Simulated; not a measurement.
System: CH₃F₃Si, charge 0, singlet. CH3F3Si (SMILES F[SiH2]C(F)F).
B3LYP-D3(BJ)/def2-TZVP minimum from the program:
```xyz
8

F      1.6181    -0.6368    -0.6736
Si     0.9838     0.4690     0.2887
C     -0.9196     0.2565     0.2969
F     -1.2608    -1.0009     0.7394
F     -1.4243     0.3976    -0.9755
H      1.3066     1.8109    -0.2319
H      1.4871     0.2676     1.6606
H     -1.4451     0.9769     0.9344
```
Charge 0, spin multiplicity 1.

Atomisation energy term by term, kcal/mol (programs: the program). Radicals and triplets start from unrestricted determinants; spin-orbit coupling is neglected. Cores are frozen in correlated methods. Rows without X2C or -DK are non-relativistic. CBS(X,Y): correlation extrapolated as X^-3, Hartree-Fock from the larger set. A bracket is a step between two methods taken in the basis named. 'core' is core correlation in cc-pwCVTZ (1s frozen past Ne), 'X2C' scalar relativity in cc-pVTZ-DK, both at CCSD(T). For partners of very few electrons the exact lower level stands in for a higher one.

| term | basis | kcal/mol |
|---|---|---|
| Hartree-Fock | cc-pV(Q+d)Z | 501.83 |
| CCSD correlation | CBS(cc-pV(T+d)Z,cc-pV(Q+d)Z) | 182.97 |
| (T) | CBS(cc-pV(T+d)Z,cc-pV(Q+d)Z) | 12.88 |
| CCSDT(Q) - CCSD(T) | cc-pV(D+d)Z | 0.82 |
| core correlation | cc-pwCVTZ | 1.04 |
| scalar relativity | X2C, cc-pVTZ-DK | -1.42 |
| minus zero-point energy | B3LYP-D3(BJ)/def2-TZVP, harmonic | -26.42 |
| sum: D0 |  | 671.7 |
